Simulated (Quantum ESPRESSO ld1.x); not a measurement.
Results of a calculation; reference values are marked as such.
The gold ion Au43+, configuration [Kr].

Code: ld1.x of Quantum ESPRESSO 7.5. Model: Dirac Kohn-Sham, LDA (Slater exchange, VWN5 correlation), spin-unpolarised, spherical densities, point nucleus; speed of light set to 205.554 atomic units (1.5 times the physical value, a model run).

Energy parts (hartree):
part                     energy
total                 -17118.11
kinetic                18129.59
electron-nucleus      -38623.44
Hartree                 3634.57
exchange-correlation    -258.84

Orbitals (lengths in bohr, moments of r in powers of bohr; r(90%) holds 90 % of the orbital's charge):
orbital,occ.,eigenvalue (hartree),<r>,<r^2>,r(90%),small-component weight
1s1/2,2,-2869.85,0.01821,0.0004489,0.0327,3.78e-02
2s1/2,2,-552.906,0.07631,0.006879,0.118,8.51e-03
2p1/2,2,-534.282,0.06382,0.004991,0.104,8.54e-03
2p3/2,4,-508.058,0.06741,0.005512,0.109,8.15e-03
3s1/2,2,-184.915,0.1924,0.04223,0.281,2.94e-03
3p1/2,2,-176.503,0.1825,0.03858,0.272,2.92e-03
3p3/2,4,-170.568,0.1887,0.04113,0.281,2.81e-03
3d3/2,4,-155.849,0.1641,0.03136,0.253,2.75e-03
3d5/2,6,-154.382,0.1661,0.03206,0.256,2.71e-03
4s1/2,2,-87.1738,0.3829,0.1647,0.540,1.29e-03
4p1/2,2,-83.4879,0.3787,0.1623,0.540,1.26e-03
4p3/2,4,-81.5567,0.3877,0.1699,0.552,1.23e-03

The highest occupied level is 4p3/2 at -2219.3 eV. The density falls to 0.001 e/bohr^3 at r = 0.98 bohr.

Timing: the calculation behind this took 0.62 s of wall time on one thread (processor not recorded).
